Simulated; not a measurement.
Calculation: frozen-core CCSD(T)/6-31g // PBE0-D3(BJ)/def2-TZVP.

Input:
```yaml
crystal:
  periodic: [false, false, false]
  atoms:
    - { symbol: F, position_ang: [1.205952, -0.294529, -0.000004] }
    - { symbol: Si, position_ang: [-0.064478, 0.69814, -0.000001] }
    - { symbol: H, position_ang: [-1.141472, -0.403611, 0.000004] }
basis:
  gaussian: { orbitals: "6-31g" }
correlation:
  method: ccsd_t
```

Output:

```
WARN dft: RAYON_NUM_THREADS=2 ignored (pool sized by the plan → 2); use --threads N
Functional definition: HF
247 factors; integrals over basis functions are off by at most 2.1e-4 eV
mean field evaluation 1: about -10580.5126 eV, gradient 2.4e1 eV
mean field evaluation 2: about -10580.5160 eV, gradient 2.4e1 eV
mean field evaluation 4: about -10581.6548 eV, gradient 1.1e0 eV
mean field evaluation 8: about -10581.6640 eV, gradient 2.0e-3 eV
mean field evaluation 16: about -10581.6578 eV, gradient 2.4e-1 eV
mean field -10581.66402521 eV, -388.8689804170 hartree, gradient 2.1e-6 eV, S^2 0.000000; 0 other end points of the search recorded, 0 dependent functions left out
6 core orbitals not correlated
reference -10581.66402521 eV, -388.8689804170 hartree; 6, 6 occupied and 12, 12 virtual orbitals, 247 factors
second order -4.53601695 eV of doubles, -0.00000000 eV of singles
cycle   1  -4.59263027 eV  change   -5.7e-2 eV  update   8.2e-2
cycle   2  -4.79605113 eV  change   -2.0e-1 eV  update   2.9e-2
cycle   3  -4.87177593 eV  change   -7.6e-2 eV  update   1.7e-2
cycle   4  -4.86756097 eV  change    4.2e-3 eV  update   3.6e-3
cycle   5  -4.86647678 eV  change    1.1e-3 eV  update   1.4e-3
cycle   6  -4.86686741 eV  change   -3.9e-4 eV  update   4.2e-4
cycle   7  -4.86675579 eV  change    1.1e-4 eV  update   1.3e-4
cycle   8  -4.86672909 eV  change    2.7e-5 eV  update   4.5e-5
cycle   9  -4.86675053 eV  change   -2.1e-5 eV  update   1.4e-5
cycle  10  -4.86674923 eV  change    1.3e-6 eV  update   4.3e-6
perturbative correction -0.07274294 eV, -0.0026732537 hartree
Total energy: -10586.60351738 eV, -389.0505034060 hartree
```
